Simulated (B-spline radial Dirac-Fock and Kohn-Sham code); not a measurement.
**The Rg atom: differential elastic cross section for electrons at 116 keV**

Level of theory: relativistic (Dirac) partial waves in the static field of the Dirac-Fock atom with Furness-McCarthy exchange, without polarisation or absorption potentials; a B-spline atomic structure program.

Input file task.json (cfg lists n, l and occupation; rrms is the nuclear radius in fm):

```json
{"items": [{
  "Z": 111,
  "q": 0,
  "cfg": [[1, 0, 2], [2, 0, 2], [2, 1, 6], [3, 0, 2], [3, 1, 6], [3, 2, 10], [4, 0, 2], [4, 1, 6], [4, 2, 10], [4, 3, 14], [5, 0, 2], [5, 1, 6], [5, 2, 10], [5, 3, 14], [6, 0, 2], [6, 1, 6], [6, 2, 10], [7, 0, 1]],
  "A": 282,
  "rrms": 6.0522,
  "do": "elastic",
  "energies": [[116000.0, 0]],
  "theta": [0, 0.5, 1, 2, 4, 8, 12, 16, 24, 32, 45, 60, 75, 90, 105, 120, 135, 150, 165, 180]
}]}
```

Command: `python xray2_run.py task.json out`

```tsv
θ (°)	dσ/dΩ (a₀²/sr)	Sherman function
0	768	0.000
0.5	512	0.000
1	225	0.000
2	48.5	0.000
4	6.45	0.000
8	0.721	0.000
12	0.191	-0.001
16	0.0750	-0.004
24	0.0182	-0.003
32	0.00631	0.024
45	0.00181	0.128
60	0.000750	0.165
75	0.000469	-0.030
90	0.000355	-0.325
105	0.000294	-0.573
120	0.000258	-0.697
135	0.000237	-0.674
150	0.000224	-0.523
165	0.000218	-0.284
180	0.000216	0.000
```

Question: What integrated cross sections go with this distribution?

Answer: The total elastic cross section is 1.04 a₀², the first transport cross section 0.00745 a₀² and the second, weighted with (3/2) sin²θ, 0.0148 a₀². The mean deflection is ⟨1 − cos θ⟩ = 0.00717, and 0.16 % of the collisions scatter beyond 90°.

Values without a named source are computed, but for edge energies of neutral atoms, which are taken from tables.
